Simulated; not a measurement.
Species: the platinum ion Pt13+. Configuration: [Kr] 4d10 4f13 5s2 5p4 (not the ground configuration).

Method: scalar-relativistic Kohn-Sham, LDA (Slater exchange, Perdew-Wang correlation), spin-polarised, spherical densities, finite nucleus; open shells are filled with parallel spins first (spin-orbit coupling, left out, can overturn this in heavy ions); Fermi nuclear charge, rms radius 5.427 fm; computed with a radial shooting solver on a logarithmic mesh with Libxc functionals.

Energy parts (eV):
part                       energy
total                  -499180.22
kinetic                 556480.57
electron-nucleus      -1223240.23
Hartree                 176665.82
exchange-correlation     -9086.38

Orbitals (lengths in bohr, moments of r in powers of bohr; <r^-3> diverges for s and p1/2; r(max) is where P^2 peaks):
| orbital | occ. | eigenvalue (eV) | r(max) | <r^2> | <r^-3> | <r> |
|---|---|---|---|---|---|---|
| 1s up | 1 | -78601.94 | 0.01063 | 0.0004067 | - | 0.01716 |
| 1s down | 1 | -78601.58 | 0.01063 | 0.0004067 | - | 0.01716 |
| 2s up | 1 | -14032.15 | 0.06128 | 0.006210 | - | 0.07241 |
| 2s down | 1 | -14031.89 | 0.06128 | 0.006210 | - | 0.07241 |
| 2p up | 3 | -12206.01 | 0.05060 | 0.005204 | 24220 | 0.06524 |
| 2p down | 3 | -12205.68 | 0.05060 | 0.005204 | 24220 | 0.06524 |
| 3s up | 1 | -3499.249 | 0.1727 | 0.04009 | - | 0.1872 |
| 3s down | 1 | -3498.227 | 0.1727 | 0.04008 | - | 0.1872 |
| 3p up | 3 | -2967.134 | 0.1718 | 0.04107 | 5513 | 0.1882 |
| 3p down | 3 | -2966.081 | 0.1718 | 0.04106 | 5515 | 0.1882 |
| 3d up | 5 | -2388.157 | 0.1397 | 0.03400 | 690.5 | 0.1704 |
| 3d down | 5 | -2387.283 | 0.1397 | 0.03399 | 690.8 | 0.1704 |
| 4s up | 1 | -955.4442 | 0.3893 | 0.1932 | - | 0.4138 |
| 4s down | 1 | -953.7345 | 0.3894 | 0.1932 | - | 0.4138 |
| 4p up | 3 | -779.9005 | 0.4091 | 0.2196 | 1337 | 0.4397 |
| 4p down | 3 | -778.1954 | 0.4091 | 0.2195 | 1336 | 0.4396 |
| 4d up | 5 | -566.4706 | 0.4162 | 0.2476 | 147.0 | 0.4633 |
| 4d down | 5 | -564.7125 | 0.4163 | 0.2473 | 147.0 | 0.4630 |
| 4f up | 7 | -328.4483 | 0.3790 | 0.2890 | 28.95 | 0.4921 |
| 4f down | 6 | -326.4967 | 0.3790 | 0.2877 | 29.03 | 0.4912 |
| 5s up | 1 | -339.9422 | 0.8386 | 0.8691 | - | 0.8837 |
| 5s down | 1 | -336.8530 | 0.8375 | 0.8691 | - | 0.8834 |
| 5p up | 3 | -286.3985 | 0.9180 | 1.050 | 299.5 | 0.9701 |
| 5p down | 1 | -283.2858 | 0.9174 | 1.052 | 299.3 | 0.9712 |

The highest occupied level is 5p down at -283.29 eV. The electron density at the nucleus is 2.108e+06 e/bohr^3 (large components only). The density falls to 0.001 e/bohr^3 at r = 2.07 bohr. The spin density at the nucleus is -14.468 e/bohr^3 (1s -4.502, 2s -0.129, 3s -7.043, 4s 2.868, 5s -5.662). Summed over all electrons, <r^2> = 14.58 bohr^2, which gives a Langevin (diamagnetic) susceptibility term of -11.5 x 10^-6 cm^3/mol. Spin moment in Bohr magnetons: 3.

Run time: the run behind this needed 0.32 s (wall time) on one thread (processor not recorded).
